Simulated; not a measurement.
A nudged elastic band was laid between two geometries of C$_{3}$H$_{12}$NPSi (18 atoms, charge 0, multiplicity 1).

The calculation used an electronic-structure code, UKS PBE/STO-3G.

- movable images: 9
- climbing image: yes
- spring: 5.0 eV/Å²
- optimiser: quadratic models (default)
- start path: through a guess of the saddle point
- force threshold: 0.05 eV/Å
- iteration limit: 14
- end points: relaxed

First end point:

```xyz
18
Properties=species:S:1:pos:R:3
C 0.759 -0.604 1.659
C 0.689 0.081 0.258
C 1.773 -0.511 -0.697
Si -1.041 -0.068 -0.539
N -0.859 0.551 -2.229
P -2.668 0.916 0.665
H 0.022 -0.169 2.361
H 0.557 -1.690 1.579
H 1.766 -0.482 2.104
H 0.918 1.159 0.402
H 1.697 -0.054 -1.702
H 1.643 -1.604 -0.809
H 2.791 -0.328 -0.300
H -1.382 -1.480 -0.683
H -0.774 1.612 -2.171
H -1.810 0.444 -2.699
H -1.836 2.017 1.011
H -2.282 0.221 1.843
```

Last end point:

```xyz
18
Properties=species:S:1:pos:R:3
C 0.933 -0.461 1.743
C 0.617 -0.114 0.253
C 1.697 -0.788 -0.656
Si -1.201 -0.716 -0.220
N -1.122 0.428 -1.910
P -2.221 1.192 0.575
H 0.231 0.049 2.431
H 0.847 -1.551 1.921
H 1.961 -0.158 2.026
H 0.744 0.987 0.144
H 1.553 -0.539 -1.727
H 1.653 -1.891 -0.567
H 2.723 -0.471 -0.381
H -0.166 0.687 -2.289
H -1.586 1.320 -1.509
H -1.693 0.104 -2.741
H -1.610 1.314 1.845
H -3.399 0.621 1.114
```

Task: What changes between the two ends?

Result: Bonds broken: Si4–H14. Bonds formed: N5–H14.

Task: Give the energies along the band, and the barrier.

Result: It did not converge within its limit. The highest image is number 5 of 0 to 10, 305.9 kJ/mol above the first end and 125.0 kJ/mol above the last; the last end lies 181.0 kJ/mol above the first. The band didn't meet its force threshold, so its energies are provisional: the largest band force was still 0.19 eV/Å, and over the last iterations the top moved between 3.17 and 3.19 eV. The orbitals stay closed-shell, which can raise the energy where a bond breaks towards radicals; this wasn't checked here. Limits of this set-up: minimal basis.

| image | path coordinate (Å) | energy (kJ/mol) | Si4–H14 (Å) | N5–H14 (Å) |
| --- | --- | --- | --- | --- |
| 0 | 0.00 | 0.0 | 1.46 | 2.61 |
| 1 | 0.63 | 0.1 | 1.46 | 2.60 |
| 2 | 1.25 | 1.6 | 1.46 | 2.59 |
| 3 | 1.88 | 30.4 | 1.46 | 2.38 |
| 4 | 2.51 | 171.2 | 1.47 | 1.93 |
| 5 | 3.13 | 305.9 | 1.62 | 1.36 |
| 6 | 3.98 | 208.7 | 2.37 | 1.06 |
| 7 | 4.84 | 186.7 | 2.67 | 1.06 |
| 8 | 5.69 | 184.5 | 2.65 | 1.06 |
| 9 | 6.54 | 183.1 | 2.66 | 1.06 |
| 10 | 7.40 | 181.0 | 2.71 | 1.06 |

The run took 13 min on 1 thread of Arm Neoverse V2, with other jobs on the host, peak memory 0.14 GiB.
